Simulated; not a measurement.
Values are calculated unless marked as measured or tabulated.
Sc, 21 electrons, occupied as [Ar] 3d1 4s2.

Code: a radial shooting solver on a logarithmic mesh with Libxc functionals. Model: non-relativistic Kohn-Sham, LDA (Slater exchange, Perdew-Wang correlation), spin-polarised, spherical densities, point nucleus; open shells are filled with parallel spins first.

Energy parts (hartree):
| part | energy |
|---|---|
| total | -758.67777 |
| kinetic | 757.52963 |
| electron-nucleus | -1797.90024 |
| Hartree | 318.60039 |
| exchange-correlation | -36.90756 |

Orbitals (lengths in bohr, moments of r in powers of bohr; <r^-3> diverges for s and p1/2; r(max) is where P^2 peaks):
| orbital | occ. | eigenvalue (hartree) | <r^4> | <r^-3> | <r^2> | r(max) |
|---|---|---|---|---|---|---|
| 1s up | 1 | -160.1813 | 0.0001365 | - | 0.007301 | 0.04846 |
| 1s down | 1 | -160.1814 | 0.0001365 | - | 0.007301 | 0.04846 |
| 2s up | 1 | -17.20765 | 0.03590 | - | 0.1426 | 0.2866 |
| 2s down | 1 | -17.19884 | 0.03583 | - | 0.1425 | 0.2866 |
| 2p up | 3 | -14.24026 | 0.02885 | 217.9 | 0.1181 | 0.2332 |
| 2p down | 3 | -14.23340 | 0.02878 | 218.1 | 0.1179 | 0.2331 |
| 3s up | 1 | -1.99931 | 3.009 | - | 1.357 | 0.9324 |
| 3s down | 1 | -1.97185 | 3.013 | - | 1.358 | 0.9322 |
| 3p up | 3 | -1.24412 | 4.678 | 24.42 | 1.623 | 0.9685 |
| 3p down | 3 | -1.21684 | 4.705 | 24.40 | 1.626 | 0.9684 |
| 3d up | 1 | -0.14093 | 57.69 | 1.426 | 4.447 | 1.089 |
| 3d down | 0 | -0.11727 | 72.93 | 1.380 | 4.873 | 1.093 |
| 4s up | 1 | -0.16091 | 395.9 | - | 15.50 | 3.061 |
| 4s down | 1 | -0.15106 | 438.2 | - | 16.27 | 3.123 |

The highest occupied level is 3d up at -3.835 eV. The density falls to 0.001 e/bohr^3 at r = 4.96 bohr. The electron density at the nucleus is 6154 e/bohr^3. Virial ratio -V/T = 2.00152. Spin moment in Bohr magnetons: 1. Summed over all electrons, <r^2> = 49.69 bohr^2, which gives a Langevin (diamagnetic) susceptibility term of -39.4 x 10^-6 cm^3/mol. The spin density at the nucleus is 0.0241 e/bohr^3 (1s -0.0006, 2s -0.1748, 3s 0.0167, 4s 0.1829), a Fermi contact field of 1.26 T.

Timing: the run behind this took 0.17 s on one thread (processor not recorded).
